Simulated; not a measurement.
Values are calculated unless marked as measured or tabulated.
Polarisability of the protactinium ion Pa2+, [Rn] 5f2 6d1, at imaginary frequency. Level of theory: scalar-relativistic Kohn-Sham, LDA (Slater exchange, Perdew-Wang correlation), spin-unpolarised, spherical densities, finite nucleus; Fermi nuclear charge, rms radius 5.6995 fm (a radial shooting solver on a logarithmic mesh with Libxc functionals). Response by self-consistent Sternheimer equations with the Hartree and adiabatic LDA kernel, the relativistic mass of each level held fixed and spin-orbit coupling left out.

| w (hartree) | alpha1(iw) (bohr^3) |
|---|---|
| 0.00266 | 24.17 |
| 0.0143 | 23.88 |
| 0.0360 | 22.76 |
| 0.0697 | 20.93 |
| 0.118 | 18.66 |
| 0.186 | 16.16 |
| 0.280 | 13.71 |
| 0.413 | 11.36 |
| 0.605 | 9.007 |
| 0.892 | 6.627 |
| 1.35 | 4.381 |
| 2.12 | 2.542 |
| 3.59 | 1.255 |
| 6.94 | 0.4727 |
| 17.5 | 0.1081 |

Static values: alpha1 = 24.19 bohr^3 (3.584 angstrom^3; uncoupled 40.27). C6 = 175.6, triple-dipole C9 = 2465 atomic units. One-pole (London) frequency 4 C6 / (3 alpha1^2) = 0.400 hartree, against 0.522 for minus the highest occupied eigenvalue.

The run behind this took 1.1 s of wall time on one thread (processor not recorded).
